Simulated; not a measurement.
The same bond dissociation along the group B, Ga, In.

Gas-phase electronic energies from the program, PBE0-D4/def2-TZVP geometries. CCSD(T)/CBS adds triple-zeta CCSD(T) − MP2 to the extrapolated MP2 energy (def2 sets, frozen cores). This one scheme is used for every species. No spin–orbit coupling; open shells (•) take unrestricted orbitals. Elements past krypton have def2 core potentials. For Ga, In outer-core shells are correlated without core-valence functions, which leaves a few kJ/mol of doubt a bond. Scalar relativity is left out up to krypton.

Question: Order these by ΔE at CCSD(T)/CBS, lowest first. (An estimate is asked.)
A. `BN(C)C` → `[BH2]`• + `C[N]C`•
B. `C[N](C)[GaH2]` → `[GaH2]`• + `C[N]C`•
C. `C[N](C)[InH2]` → `[InH2]`• + `C[N]C`•

Answer: C (+305.1 kJ/mol), B (+383.1 kJ/mol), A (+586.3 kJ/mol).

Largest T1 diagnostic: 0.018, for `[InH2]`•.

Wall times of runs on species here: PBE0-D4/def2-TZVP vibrational analysis (6 runs), 1.7 s to 5 min each. They ran on 2 to 4 threads of AMD EPYC 7R13 or Arm Neoverse V1 (where recorded). Some shared hosts; development build.
